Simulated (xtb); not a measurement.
H₄Al₂Br₄N₂, singlet, at a GFN2-xTB geometry (such geometries of metal compounds can be far from the true shape). Base run: GFN2-xTB run with xtb 6.7.1.

Geometry (Å):
```xyz
12

Al     1.3939    -0.0393    -0.0607
Al    -1.3933     0.0395     0.0719
N      0.0394     1.4016    -0.0047
H      0.0183     2.0230    -0.8190
H      0.0956     2.0284     0.8040
Br     2.5153    -0.0366     1.8852
Br     2.2847    -0.0994    -2.1212
N     -0.0376    -1.4010     0.0437
H     -0.0936    -2.0480    -0.7488
H     -0.0151    -2.0017     0.8735
Br    -2.3232     0.1003     2.1154
Br    -2.4776     0.0354    -1.8946
```
Charge 0, spin multiplicity 1.
All else is at xtb's defaults.
Base energy -26.74390 Eh.

Variants of this job, named by their change:

| change | ΔE vs base (kcal/mol) | HOMO-LUMO gap (eV) | dipole (D) | G_solv (kcal/mol) | SCF cycles |
|---|---|---|---|---|---|
| base | 0.000 | 6.30 | 0.08 | - | 16 |
| gbsa = toluene | ___ | ___ | 0.08 | ___ | 16 |
| etemp = 10000 | -9.06 | 6.36 | 0.08 | - | 16 |
| alpb = ether | -18.01 | 6.36 | 0.08 | -18.91 | 16 |

**Question.** Some entries are withheld; supply them.

**Answer.** 
- gbsa = toluene, ΔE vs base (kcal/mol): -11.37
- gbsa = toluene, HOMO-LUMO gap (eV): 6.34
- gbsa = toluene, G_solv (kcal/mol): -11.52

ALPB and GBSA are two models with their own fitted parameters for each solvent, which aren't always the measured dielectric constant.
